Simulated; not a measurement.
The gradient vanishes at this geometry of GeFCl (point group C∞v).

```xyz
3

Ge     0.0000     0.0000     0.1721
F      0.0000     0.0000     2.0135
Cl     0.0000     0.0000    -2.1856
```
Charge 0, spin multiplicity 1.

**Question.** A frequency calculation with PBE/def2-TZVP, restricted follows. What does it show?

**Answer.** Saddle of order 2, 188i, 188i cm⁻¹. Harmonic wavenumbers (cm⁻¹): 188i, 188i, 294, 531. The lowest imaginary mode moves mainly F2, Ge1. Stepping along it and relaxing lowers the energy by 34.0 kcal/mol: the bonds are kept, in a shape that is bent, 99° (that point against this one: Cl–Ge 2.20 against 2.36 Å; F–Ge 1.78 against 1.84 Å; sorted bond angles differing by up to 81°), and the point group is then Cs (minimum).
